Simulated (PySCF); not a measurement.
# Electron correlation in Cd²⁺ (cadmium, charge +2)

[Kr] 4d9 5p1, one real determinant (an excited configuration). Calculation: PySCF 2.14, in aug-cc-pVTZ-PP with ECP28MDF (6s6p5d3f2g, 88 functions); scalar relativity through the core potential. Frozen: 4s2 4p6; 10 electrons correlated.

```json
{"level": "CCSD", "correlation energy (mhartree)": "-313.05"}
{"level": "(T)", "correlation energy (mhartree)": "-8.74"}
{"level": "CCSD(T)", "correlation energy (mhartree)": "-321.79"}
```

Diagnostics: T1 = 0.0084, D1 = 0.0367, largest double amplitude 0.038.

The real determinant used has ⟨L²⟩ near 8 against 12 for a pure F term, so it mixes terms.

Cost of the coupled-cluster step: 34 s of wall time on 1 thread of Neoverse-V2 (shared host), for 10 correlated electrons.

Iterations:

```
CC2 = 0
CCSD nocc = (np.int64(6), np.int64(4)), nmo = (84, 84)
frozen orbitals [[0, 1, 2, 3], [0, 1, 2, 3]]
max_cycle = 100
direct = 0
conv_tol = 1e-08
conv_tol_normt = 1e-06
diis_space = 8
diis_start_cycle = 0
Init t2, MP2 energy = -0.326001184132769
Init E_corr(UCCSD) = -0.326001184133912
cycle = 1  E_corr(UCCSD) = -0.309823419847159  dE = 0.0161777643  norm(t1,t2) = 0.03353
cycle = 2  E_corr(UCCSD) = -0.312487680282785  dE = -0.00266426044  norm(t1,t2) = 0.0101675
cycle = 3  E_corr(UCCSD) = -0.312751654951719  dE = -0.000263974669  norm(t1,t2) = 0.00579143
cycle = 4  E_corr(UCCSD) = -0.312940418151122  dE = -0.000188763199  norm(t1,t2) = 0.00337911
cycle = 5  E_corr(UCCSD) = -0.312976671885449  dE = -3.62537343e-05  norm(t1,t2) = 0.00289573
cycle = 6  E_corr(UCCSD) = -0.313055173617367  dE = -7.85017319e-05  norm(t1,t2) = 0.00119577
cycle = 7  E_corr(UCCSD) = -0.313060425962373  dE = -5.25234501e-06  norm(t1,t2) = 0.000309656
cycle = 8  E_corr(UCCSD) = -0.313050841173551  dE = 9.58478882e-06  norm(t1,t2) = 0.000104093
cycle = 9  E_corr(UCCSD) = -0.313052014236456  dE = -1.1730629e-06  norm(t1,t2) = 3.66757e-05
cycle = 10  E_corr(UCCSD) = -0.313052687274943  dE = -6.73038487e-07  norm(t1,t2) = 5.96454e-06
cycle = 11  E_corr(UCCSD) = -0.313052625065009  dE = 6.22099339e-08  norm(t1,t2) = 1.82162e-06
cycle = 12  E_corr(UCCSD) = -0.313052619533436  dE = 5.53157281e-09  norm(t1,t2) = 7.16977e-07
UCCSD converged
E(UCCSD) = -165.7126818704565  E_corr = -0.3130526195334364
UCCSD(T) correction = -0.00874050156406007
```

The reference is one real determinant that mixes LS terms of this configuration.
